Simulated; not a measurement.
All-electron atom: Np86+ in [He] 2s2 2p3. All-electron calculation, scalar-relativistic Kohn-Sham, PBEsol, spin-polarised, spherical densities, finite nucleus; open shells are filled with parallel spins first (spin-orbit coupling, left out, can overturn this in heavy ions); Fermi nuclear charge, rms radius 5.7436 fm. Program: a radial shooting solver on a logarithmic mesh with Libxc functionals.

Normalised radial functions P(r) = r R(r), r in bohr:

```
   r/bohr * 1s up, o 1s down, + 2p down (the largest magnitude, 7.55, reaches the edge; | marks zero, & curves that meet)
 0.001133 +                        &
 0.001362 |+                          &
  0.00165 |+                             &
 0.001983 |+                                &
 0.002384 |+                                    &
 0.002865 | +                                       &
 0.003472 | +                                          &
 0.004173 |  +                                             &
 0.005016 |   +                                               &
 0.006078 |    +                                                &
 0.007306 |      +                                               &
 0.008781 |        +                                             &
  0.01056 |          +                                         &
  0.01279 |             +                                   &
  0.01537 |                +                           &
  0.01848 |                    +                 &
  0.02221 |                       +       &
  0.02691 |                       &   +
  0.03235 |               &             +
  0.03889 |         &                    +
  0.04674 |     &                        +
  0.05664 |  &                        +
  0.06808 |&                     +
  0.08183 &                +
  0.09915 &          +
   0.1192 &     +
   0.1433 &  +
   0.1722 &+
```

1s up: eigenvalue -129601 eV, 0 radial nodes, <r> = 0.0134 bohr, 90 % of the charge inside 0.0249 bohr. 1s down: eigenvalue -129529 eV, 0 radial nodes, <r> = 0.0134 bohr, 90 % of the charge inside 0.0248 bohr. 2p down (empty): eigenvalue -28033 eV, 0 radial nodes, <r> = 0.0510 bohr, 90 % of the charge inside 0.0831 bohr.

Cost: the run behind this took 0.06 s of wall time on one thread (processor not recorded).
